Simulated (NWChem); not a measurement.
Species: InPH₆; SMILES of its parts P.[InH3]

```xyz
8

In     0.0013    -0.7907    -0.0268
H      1.5496    -0.9044     0.7585
H     -1.4476    -0.8936     0.9309
H     -0.0988    -1.0238    -1.7483
P      0.0023     2.0320    -0.1630
H      1.0346     2.7034    -0.8690
H      0.0685     2.7937     1.0328
H     -1.0974     2.7076    -0.7537
```
Atoms are numbered in this order, from 1.

Level: PBE0/def2-SVP with def2 effective core potentials on In (NWChem), optimised geometry, unscaled harmonic frequencies. def2 effective core potentials on In; no spin-orbit coupling.

| frequency (cm⁻¹) | IR intensity (km/mol) |
|---|---|
| 79 | 0.0 |
| 151 | 9.0 |
| 184 | 0.0 |
| 202 | 0.1 |
| 412 | 11.8 |
| 417 | 11.5 |
| 605 | 291.4 |
| 609 | 183.0 |
| 615 | 133.4 |
| 983 | 75.6 |
| 1117 | 7.2 |
| 1117 | 7.4 |
| 1753 | 304.0 |
| 1757 | 304.0 |
| 1768 | 23.0 |
| 2459 | 24.6 |
| 2485 | 15.9 |
| 2485 | 16.2 |

- zero-point energy: 27.4 kcal/mol
- thermal correction to the enthalpy at 298.15 K (with zero-point energy): 32.1 kcal/mol
- heat capacity Cv: 20.5 cal/(mol K)
- entropy at 298.15 K and 1 atm (symmetry number 3): 78.1 cal/(mol K)

Rigid rotor and harmonic oscillator; modes under 100 cm⁻¹ make the entropy uncertain.
